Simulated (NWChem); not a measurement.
|  | SMILES | formula | geometry optimised at |
|---|---|---|---|
| A | FB(I)I | BI2F | PBE0/def2-SVP |
| B | C[O][Ge][F] | CH3FGeO, singlet | PBE0/def2-SVP |
| C | [NH3]->[AuH] | AuNH4 | PBE0/def2-SVP |
| D | [O]([GeH])C | CH4GeO, singlet | PBE0/def2-SVP |

Task: Rank by vertical ionisation energy (ΔSCF), lowest first, as NWChem gives it at CAM-B3LYP/def2-SVP; def2 core potentials past Kr. Flexible species stand in one conformer each, which need not be the lowest.

Result: C (8.89 eV), D (9.33 eV), A (9.89 eV), B (10.63 eV)
